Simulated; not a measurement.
Starting geometry of a relaxation: C2H10Ge2 (intended: SMILES [CH3][GeH2][CH2][GeH3]), force-field geometry of the drawing.

```xyz
14

C     -1.8584    -0.6652     0.4467
Ge    -0.8877     0.3785    -0.8763
C      0.9922    -0.1208    -0.8648
Ge     1.7867     0.3582     0.8444
H     -1.4780    -0.4252     1.4605
H     -1.7132    -1.7459     0.2427
H     -2.9385    -0.4191     0.3903
H     -1.0263     1.8876    -0.5517
H     -1.4794     0.0948    -2.2802
H      1.5198     0.4180    -1.6782
H      1.0860    -1.2145    -1.0240
H      1.1020    -0.4451     1.9791
H      1.5954     1.8761     1.0930
H      3.2995     0.0227     0.8184
```
Charge 0, spin multiplicity 1.

Task: Describe the outcome of relaxing it with PBE0/def2-TZVP, restricted.

Result: After 14 energy evaluations the energy has fallen by 0.065 eV and the intended bonds are there. The end point (C1): minimum.

Final geometry:
```xyz
14

C     -1.9383    -0.6984     0.4152
Ge    -0.9267     0.3621    -0.8779
C      0.9805    -0.0885    -0.8174
Ge     1.8852     0.3814     0.8504
H     -1.5877    -0.5053     1.4300
H     -1.8228    -1.7629     0.2047
H     -2.9987    -0.4487     0.3615
H     -1.1002     1.8657    -0.5739
H     -1.4664     0.0963    -2.3003
H      1.4881     0.4251    -1.6375
H      1.0936    -1.1622    -0.9878
H      1.2275    -0.3400     2.0421
H      1.7955     1.8991     1.0913
H      3.3705    -0.0237     0.7996
```

Bonds are judged by distance (1.2 times the sum of covalent radii, 1.32 for bridging hydrogen, 1.5 where pieces are held stiffly; atoms across a flat four-ring of two O, N, S or halogen bridges, and doubly bridged s-block atoms, are not joined).
